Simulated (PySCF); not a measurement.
# SiGe2H7ClO

The system: SiGe2H7ClO, a small molecule; neutral, singlet. The structure, one conformer, was relaxed in the gas phase by PBE0-D3(BJ)/def2-SVP. No frequency run checks that it is a minimum.

SMILES: [SiH3][O][GeH]([Cl])[GeH3]

```csv
atom,x (Å),y (Å),z (Å)
Ge1,0.387,0.201,-1.170
O2,1.122,-0.779,0.107
Si3,1.457,-0.499,1.716
Ge4,-2.028,0.082,-1.031
Cl5,0.933,2.266,-0.747
H6,1.080,-0.197,-2.482
H7,1.632,-1.827,2.369
H8,2.705,0.304,1.875
H9,0.324,0.228,2.370
H10,-2.487,-1.383,-1.125
H11,-2.637,0.896,-2.184
H12,-2.449,0.681,0.319
```

Shieldings: GIAO PBE0/pcSseg-1. Shifts are against computed references at the same level: H TMS (σ 31.27 ppm), Si TMS (σ 352.0 ppm). Core levels by delta-SCF with SCAN, pcX-2 on the ionised atom and pcseg-1 elsewhere, spin-free X2C (2p3/2 is the spin-free 2p value less a third of a first-order spin-orbit splitting); from the vacuum level, for chosen atoms.

**Question.** Give the NMR and core-level values of the distinct atoms.

**Answer.** 
```
      atoms                bonded to  σ (ppm)  δ (ppm)  core level (eV)
        Ge1  1 Cl + 1 Ge + 1 O + 1 H   1248.1        -                -
         O2              1 Ge + 1 Si    289.2        -        1s 537.48
        Si3                1 O + 3 H    386.3    -34.3     2p3/2 107.39
        Ge4               1 Ge + 3 H   1646.7        -                -
        Cl5                     1 Ge    887.3        -     2p3/2 205.41
         H6                     1 Ge    24.94     6.33                -
   H7 H8 H9                     1 Si    26.27     5.00                -
H10 H11 H12                     1 Ge    27.43     3.83                -
```

Values are those of this one static structure, with the three H of a rotating XH3 group averaged; atoms that internal rotation interchanges would show their mean in an NMR spectrum.

**Question.** By CAM-B3LYP/def2-SVPD (TDDFT singlets, Tamm-Dancoff triplets, ionisation by delta-SCF), where does absorption start, and what does vertical ionisation take?

**Answer.** The lowest singlet lies at 6.40 eV (f 0.064), the strongest of the first 6 at 7.16 eV (f 0.372), the lowest triplet at 5.76 eV; vertical ionisation takes 10.03 eV.

Shieldings and excitations lack spin-orbit coupling, which matters at and next to atoms heavier than Zn.

Timing: 3 timed runs behind this (inputs of 12 atoms) took 27 s to 4.9 min of wall time each, on one thread of Arm Neoverse V2. For example: PBE0/pcSseg-1 NMR shielding, 39 s; TDDFT CAM-B3LYP/def2-SVPD, 4.9 min. Each time covers all that its run computed. The hosts were shared with other jobs.
